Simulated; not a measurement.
Correlation energies from several functionals, in hartree. Species: S6+ [Ne]; Hg [Hg]; Ra [Rn] 7s2; Tl+ [Hg]; O+ [He] 2s2 2p3. All-electron calculation, non-relativistic Kohn-Sham, exchange-only PBE, spin-polarised, spherical densities, point nucleus. Program: a radial shooting solver on a logarithmic mesh with Libxc functionals. Every spin shell is full or empty, so the densities are truly spherical. Functionals are evaluated on that one density, not self-consistently.

\begin{tabular}{lrrrrr}
functional & S6+ & Hg & Ra & Tl+ & O+ \\ \hline
PW92 & -0.92541 & -8.3189 & -9.1799 & -8.3920 & -0.45859 \\
VWN5 & -0.93012 & -8.3526 & -9.2158 & -8.4261 & -0.46123 \\
PZ & -0.92332 & -8.3258 & -9.1911 & -8.3992 & -0.45155 \\
Wigner & -0.54006 & -4.3248 & -4.7317 & -4.3367 & -0.27332 \\
LYP & -0.44108 & -4.3425 & -4.7541 & -4.3713 & -0.20704 \\
PW91 & -0.44950 & -5.2542 & -5.8165 & -5.3004 & -0.20811 \\
AM05 & -0.83636 & -7.8375 & -8.6594 & -7.9097 & -0.40933 \\
OP (B88) & -0.44916 & -4.2533 & -4.6585 & -4.2853 & -0.20828 \\
TPSS & -0.40390 & -4.8977 & -5.4225 & -4.9397 & -0.19231 \\
SCAN & -0.38849 & -4.9418 & -5.4656 & -4.9774 & -0.18898 \\
r2SCAN & -0.39248 & -4.9575 & -5.4861 & -4.9932 & -0.19019 \\
B95 & -0.49786 & -6.0704 & -6.7552 & -6.1343 & -0.20721 \\
Tao-Mo & -0.36435 & -4.7897 & -5.3051 & -4.8321 & -0.16062 \\
\end{tabular}

Time and hardware: 5 timed runs behind this needed 0.14 to 0.43 s of wall time each (median 0.42 s), on one thread (processor not recorded).
